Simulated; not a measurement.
Relaxations of different proposals for one formula. BHCl. Multiplicity 2 throughout.

Method: frozen-core CCSD(T)/def2-TZVP, unrestricted as run.

```
      start                                                                        first stationary point         final structure  point group  ΔE (kcal/mol)
-  --------  --------------------------------------------------------------------------------------------  ----------------------  -----------  -------------
A  bent 120                                                                                       minimum  same bonds, bent, 123°           Cs            0.0
B  bent 150                                                                                       minimum  same bonds, bent, 123°           Cs            0.0
C    linear  first-order saddle (C∞v; linear; against the end: sorted bond angles differing by up to 57°)  same bonds, bent, 123°           Cs            0.0
D   bent 90                                                                                       minimum  same bonds, bent, 123°           Cs            0.0
```

A symmetric start tends to keep its symmetry and may stop on a saddle point; such points were followed down their imaginary modes. ΔE is the electronic energy of the final structure above the lowest one found. Bonds are judged by distance (1.2 times the sum of covalent radii, 1.32 for bridging hydrogen, 1.5 where pieces are held stiffly; atoms across a flat four-ring of two O, N, S or halogen bridges, and doubly bridged s-block atoms, are not joined). A few starts can't show that the lowest structure is among them.
C: Runs at its linear first point give bends that are not degenerate, as for one component of a Π or Δ state.
